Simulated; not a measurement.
The gradient vanishes at this geometry of Ga2H6, reached from a start meant as Ga2(mu-H)2H4, here in pieces GaH3 + GaH3 (point group C2h).

```xyz
8

Ga    -2.4367    -0.1813     0.0000
Ga     2.4367     0.1812     0.0000
H      3.9602    -0.1435     0.0000
H     -3.9602     0.1435     0.0000
H     -1.3962     0.9762     0.0000
H     -1.9606    -1.6629     0.0000
H      1.3961    -0.9762     0.0000
H      1.9607     1.6628     0.0000
```
Charge 0, spin multiplicity 1.

Question: Minimum or saddle, according to frozen-core MP2/def2-TZVP, restricted?

Answer: Saddle of order 2, 91i, 66i cm⁻¹. Harmonic wavenumbers (cm⁻¹): 91i, 66i, 21, 48, 63, 88, 741, 751, 780, 788, 795, 795 (the lowest ones). The lowest imaginary mode moves mainly H3, H4, H5, H7. Stepping along it and relaxing lowers the energy by 29.7 kcal/mol: it rearranges (formed Ga1–Ga2, Ga1–H7, Ga2–H5), and the point group is then D2h (minimum).
